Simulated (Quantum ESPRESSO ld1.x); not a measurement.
Input file for ld1.x (Quantum ESPRESSO 7.5):

```
 &input
    zed=103.0,
    iswitch=1,
    rel=2,
    dft='SLA-NOC-B88-NOGC',
    config='[Hg] 5f14 6p5 7s1 6d1',
    rel_dist='average',
    verbosity='high',
    lsmall=.true.,
    prefix='ld1',
    max_out_wfc=37,
    file_charge='ld1.rho',
 /
```

Output (excerpt):

```
     Program LD1 v.7.5 starts

     --------------------------- All-electron run ----------------------------

     dirac relativistic calculation

     atomic number is103.00
     dft =SLA-NOC-B88-NOGC   lsd =0 sic =0 latt =0  beta=0.20 tr2=1.0E-14
     Exchange-correlation= SLA-NOC-B88-NOGC
                           (   1   0   1   0   0   0   0)
     mesh =2155 r(mesh) =  99.21319 a.u. xmin = -8.00 dx = 0.00800
     1 Ry =  13.60569312 eV, c = 137.03599908

     n l j   nl                  e(Ry)          e(Ha)          e(eV)
     Spin orbit split results
     1 0 0.5 1S 1( 2.00)  -11309.879758188   -5654.939879094-153878.7532479
     2 0 0.5 2S 1( 2.00)   -2210.411758121   -1105.205879061 -30074.1840565
     2 1 0.5 2P 1( 2.00)   -2137.047847224   -1068.523923612 -29076.0171985
     2 1 1.5 2P 1( 4.00)   -1633.733012111    -816.866506055 -22228.0700077
     3 0 0.5 3S 1( 2.00)    -578.015305723    -289.007652861  -7864.2988701
     3 1 0.5 3P 1( 2.00)    -545.062322033    -272.531161016  -7415.9506865
     3 1 1.5 3P 1( 4.00)    -425.677158602    -212.838579301  -5791.6327894
     4 0 0.5 4S 1( 2.00)    -157.452223821     -78.726111911  -2142.2466388
     4 1 0.5 4P 1( 2.00)    -142.208260531     -71.104130265  -1934.8419523
     4 1 1.5 4P 1( 4.00)    -109.370172224     -54.685086112  -1488.0570001
     3 2 1.5 3D 1( 4.00)    -376.698639575    -188.349319788  -5125.2460899
     3 2 2.5 3D 1( 6.00)    -354.391188583    -177.195594291  -4821.7377573
     5 0 0.5 5S 1( 2.00)     -37.861923543     -18.930961771   -515.1377128
     5 1 0.5 5P 1( 2.00)     -31.490863510     -15.745431755   -428.4550251
     5 1 1.5 5P 1( 4.00)     -22.761066433     -11.380533216   -309.6800850
     4 2 1.5 4D 1( 4.00)     -86.185440094     -43.092720047  -1172.6126496
     4 2 2.5 4D 1( 6.00)     -80.482799407     -40.241399704  -1095.0242704
     6 0 0.5 6S 1( 2.00)      -6.524644339      -3.262322170    -88.7723086
     5 2 1.5 5D 1( 4.00)     -13.664651985      -6.832325992   -185.9170615
     5 2 2.5 5D 1( 6.00)     -12.391598975      -6.195799487   -168.5962930
     4 3 2.5 4F 1( 6.00)     -49.928631178     -24.964315589   -679.3136339
     4 3 3.5 4F 1( 8.00)     -48.316950792     -24.158475396   -657.3856051
     5 3 2.5 5F 1( 6.00)      -2.293066387      -1.146533193    -31.1987576
     5 3 3.5 5F 1( 8.00)      -2.095496501      -1.047748250    -28.5106823
     6 1 0.5 6P 1( 1.67)      -4.579069777      -2.289534889    -62.3014182
     6 1 1.5 6P 1( 3.33)      -3.181790302      -1.590895151    -43.2904624
     7 0 0.5 7S 1( 1.00)      -1.357220722      -0.678610361    -18.4659286
     6 2 1.5 6D 1( 0.40)      -1.227593315      -0.613796658    -16.7022579
     6 2 2.5 6D 1( 0.60)      -1.143104625      -0.571552313    -15.5527307
     Averaged results
     1 0     1S 1( 2.00)  -11309.879758188   -5654.939879094-153878.7532479
     2 0     2S 1( 2.00)   -2210.411758121   -1105.205879061 -30074.1840565
     2 1     2P 1( 6.00)   -1801.504623815    -900.752311908 -24510.7190713
     3 0     3S 1( 2.00)    -578.015305723    -289.007652861  -7864.2988701
     3 1     3P 1( 6.00)    -465.472213079    -232.736106540  -6333.0720884
     4 0     4S 1( 2.00)    -157.452223821     -78.726111911  -2142.2466388
     4 1     4P 1( 6.00)    -120.316201660     -60.158100830  -1636.9853175
     3 2     3D 1(10.00)    -363.314168980    -181.657084490  -4943.1410904
     5 0     5S 1( 2.00)     -37.861923543     -18.930961771   -515.1377128
     5 1     5P 1( 6.00)     -25.670998792     -12.835499396   -349.2717317
     4 2     4D 1(10.00)     -82.763855682     -41.381927841  -1126.0596221
     6 0     6S 1( 2.00)      -6.524644339      -3.262322170    -88.7723086
     5 2     5D 1(10.00)     -12.900820179      -6.450410089   -175.5246004
     4 3     4F 1(14.00)     -49.007670957     -24.503835479   -666.7833317
     5 3     5F 1(14.00)      -2.180169309      -1.090084654    -29.6627146
     6 1     6P 1( 5.00)      -3.647550127      -1.823775063    -49.6274477
     7 0     7S 1( 1.00)      -1.357220722      -0.678610361    -18.4659286
     6 2     6D 1( 1.00)      -1.176900101      -0.588450051    -16.0125416

     final scf error:  5.3E-15 reached in  31 iterations

     Etot =  -75558.944400 Ry,  -37779.472200 Ha,-1028031.810202 eV

     Ekin =  100510.908924 Ry,   50255.454462 Ha, 1367520.582327 eV
     Encl = -202406.562049 Ry, -101203.281025 Ha,-2753881.569323 eV
     Eh   =   27518.087415 Ry,   13759.043708 Ha,  374402.652704 eV
     Exc  =   -1181.378689 Ry,    -590.689345 Ha,  -16073.475910 eV

     normalization and overlap integrals

     s(1S/1S) =  1.000000  <r> =   0.0114  <r2> =    0.0002  r(max) =   0.0065
     LC norm =  0.83194759 + SC norm =  0.16805241 =  1.00000000
     s(2S/2S) =  1.000000  <r> =   0.0469  <r2> =    0.0027  r(max) =   0.0400
     LC norm =  0.95944461 + SC norm =  0.04055539 =  1.00000000
     s(2P/2P) =  1.000000  <r> =   0.0373  <r2> =    0.0018  r(max) =   0.0284
     LC norm =  0.95932584 + SC norm =  0.04067416 =  1.00000000
     s(2P/2P) =  1.000000  <r> =   0.0492  <r2> =    0.0030  r(max) =   0.0381
     LC norm =  0.96751689 + SC norm =  0.03248311 =  1.00000000
     s(3S/3S) =  1.000000  <r> =   0.1231  <r2> =    0.0175  r(max) =   0.1150
     LC norm =  0.98588356 + SC norm =  0.01411644 =  1.00000000
     s(3P/3P) =  1.000000  <r> =   0.1149  <r2> =    0.0156  r(max) =   0.1053
     LC norm =  0.98593298 + SC norm =  0.01406702 =  1.00000000
     s(3P/3P) =  1.000000  <r> =   0.1361  <r2> =    0.0216  r(max) =   0.1256
     LC norm =  0.98836267 + SC norm =  0.01163733 =  1.00000000
     s(4S/4S) =  1.000000  <r> =   0.2651  <r2> =    0.0795  r(max) =   0.2539
     LC norm =  0.99465486 + SC norm =  0.00534514 =  1.00000000
     s(4P/4P) =  1.000000  <r> =   0.2619  <r2> =    0.0783  r(max) =   0.2499
     LC norm =  0.99476679 + SC norm =  0.00523321 =  1.00000000
     s(4P/4P) =  1.000000  <r> =   0.3018  <r2> =    0.1035  r(max) =   0.2886
     LC norm =  0.99570092 + SC norm =  0.00429908 =  1.00000000
     s(3D/3D) =  1.000000  <r> =   0.1165  <r2> =    0.0159  r(max) =   0.0965
     LC norm =  0.98846212 + SC norm =  0.01153788 =  1.00000000
     s(3D/3D) =  1.000000  <r> =   0.1225  <r2> =    0.0175  r(max) =   0.1012
     LC norm =  0.98901530 + SC norm =  0.01098470 =  1.00000000
     s(5S/5S) =  1.000000  <r> =   0.5349  <r2> =    0.3203  r(max) =   0.5134
     LC norm =  0.99809913 + SC norm =  0.00190087 =  1.00000000
     s(5P/5P) =  1.000000  <r> =   0.5497  <r2> =    0.3398  r(max) =   0.5259
     LC norm =  0.99821183 + SC norm =  0.00178817 =  1.00000000
     s(5P/5P) =  1.000000  <r> =   0.6330  <r2> =    0.4501  r(max) =   0.5977
     LC norm =  0.99857729 + SC norm =  0.00142271 =  1.00000000
     s(4D/4D) =  1.000000  <r> =   0.2947  <r2> =    0.1000  r(max) =   0.2751
     LC norm =  0.99592198 + SC norm =  0.00407802 =  1.00000000
     s(4D/4D) =  1.000000  <r> =   0.3059  <r2> =    0.1076  r(max) =   0.2840
     LC norm =  0.99612989 + SC norm =  0.00387011 =  1.00000000
     s(6S/6S) =  1.000000  <r> =   1.1686  <r2> =    1.5260  r(max) =   1.0717
     LC norm =  0.99953048 + SC norm =  0.00046952 =  1.00000000
     s(5D/5D) =  1.000000  <r> =   0.6868  <r2> =    0.5359  r(max) =   0.6321
     LC norm =  0.99880671 + SC norm =  0.00119329 =  1.00000000
     s(5D/5D) =  1.000000  <r> =   0.7147  <r2> =    0.5803  r(max) =   0.6526
     LC norm =  0.99888591 + SC norm =  0.00111409 =  1.00000000
     s(4F/4F) =  1.000000  <r> =   0.2873  <r2> =    0.0957  r(max) =   0.2363
     LC norm =  0.99647537 + SC norm =  0.00352463 =  1.00000000
     s(4F/4F) =  1.000000  <r> =   0.2926  <r2> =    0.0992  r(max) =   0.2401
     LC norm =  0.99656145 + SC norm =  0.00343855 =  1.00000000
     s(5F/5F) =  1.000000  <r> =   0.9653  <r2> =    1.1253  r(max) =   0.7537
     LC norm =  0.99935564 + SC norm =  0.00064436 =  1.00000000
     s(5F/5F) =  1.000000  <r> =   0.9970  <r2> =    1.2056  r(max) =   0.7720
     LC norm =  0.99938933 + SC norm =  0.00061067 =  1.00000000
     s(6P/6P) =  1.000000  <r> =   1.2911  <r2> =    1.8744  r(max) =   1.1517
     LC norm =  0.99961913 + SC norm =  0.00038087 =  1.00000000
     s(6P/6P) =  1.000000  <r> =   1.5590  <r2> =    2.7364  r(max) =   1.3734
     LC norm =  0.99974186 + SC norm =  0.00025814 =  1.00000000
     s(7S/7S) =  1.000000  <r> =   2.9465  <r2> =    9.6848  r(max) =   2.6255
     LC norm =  0.99992732 + SC norm =  0.00007268 =  1.00000000
     s(6D/6D) =  1.000000  <r> =   2.2846  <r2> =    6.0393  r(max) =   1.8317
     LC norm =  0.99988754 + SC norm =  0.00011246 =  1.00000000
     s(6D/6D) =  1.000000  <r> =   2.4202  <r2> =    6.7716  r(max) =   1.9528
     LC norm =  0.99990108 + SC norm =  0.00009892 =  1.00000000

     LC charge = 99.99409628 + SC charge =  1.00590372 =101.00000000

     ------------------------ End of All-electron run ------------------------
```

Run on one thread of a shared host, so times are rough (Intel(R) Xeon(R) Processor @ 2.60GHz): 0.88 s of CPU time, 0.91 s wall, 31 iterations on 2155 mesh points.
